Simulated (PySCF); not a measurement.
# Spin states and ions at one geometry of [ThON]−

PySCF 2.14.0, RKS PBE0, Th Stuttgart RSC 1997 with ECP60, O def2-SVP, N def2-SVP; non-relativistic Hamiltonian with scalar-relativistic core potentials where named; density fitting; no spin-orbit coupling; singlets restricted, open shells unrestricted. The geometry is relaxed for charge -1, singlet, vacuum:

```xyz
3

Th   -0.5200   -0.0137   -0.0215
O     0.4440    0.0117    1.6896
N     0.5018    0.0132   -1.6084
```

Energies count from the relaxed state; an electron taken off or put on is at rest in vacuum. Charges and spins are Mulliken's.

```csv
state,energy (eV),spin squared,charge on Th1 (e),spin on Th1 (e),dipole about the centre of mass (D)
"charge -1, singlet, vacuum",0.00,0.00,-0.03,0.00,8.04
"charge 0, doublet, vacuum",1.07,0.76,0.86,0.18,6.64
```

What does the state charge -1, triplet, vacuum give?

energy (eV) 0.02, spin squared 2.01, charge on Th1 (e) -0.04, spin on Th1 (e) 1.24, dipole about the centre of mass (D) 2.83.

With an electron taken off (doublet) the charges change, summed by element, by Th +0.89 e, O +0.08 e, N +0.03 e. The vertical ionisation energy is 1.07 eV, against −ε(HOMO) = -0.57 eV of the relaxed state. The level lies 1.6 eV too high, as is usual for semilocal functionals and global hybrids, which keep a self-interaction error.

Open shells may have lower solutions than those found.

The gap of the closed shell is small, and it wasn't tested for a lower spin-broken solution at this geometry.

Time and hardware: 5 timed runs behind this (inputs of 3 atoms) took 4 to 76 s of wall time each (median 16 s), on 2 threads of Intel Xeon Platinum 8259CL (Skylake/Cascade Lake). The hosts were shared with other jobs.
